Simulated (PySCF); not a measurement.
Al2(mu-F)2(F)4 (Al₂F₆), SMILES [F][Al]([F])[F].[F][Al]([F])[F] (of the two monomers; the molecule is their bridged dimer), neutral, multiplicity 1. Atoms are numbered in the order given.

```xyz
8

Al     0.0000     0.0000     1.3896
Al     0.0000     0.0000    -1.3896
F     -1.1726     0.0000     0.0000
F      0.0000    -1.4555     2.1580
F      0.0000     1.4555     2.1580
F      1.1726     0.0000     0.0000
F      0.0000    -1.4555    -2.1580
F      0.0000     1.4555    -2.1580
```

Geometry: B3LYP-D3(BJ)/def2-SVP. The isomer is the one that the SMILES or the coordinates give; other isomers of the formula were not compared.

The numbers are results of PBE/def2-TZVP in PySCF, not measurements.

Atomic charges (e):

| atom | meta-Löwdin | Mulliken |
|---|---|---|
| Al1 | 1.45 | [?] |
| Al2 | 1.45 | [?] |
| F3 | -0.45 | [?] |
| F4 | -0.50 | [?] |
| F5 | -0.50 | [?] |
| F6 | -0.45 | [?] |
| F7 | -0.50 | [?] |
| F8 | -0.50 | [?] |

Some entries are withheld; supply them. (Estimate from the structure and the level; the computed values follow.)


- Al1, Mulliken: 0.77
- Al2, Mulliken: 0.77
- F3, Mulliken: -0.21
- F4, Mulliken: -0.28
- F5, Mulliken: -0.28
- F6, Mulliken: -0.21
- F7, Mulliken: -0.28
- F8, Mulliken: -0.28
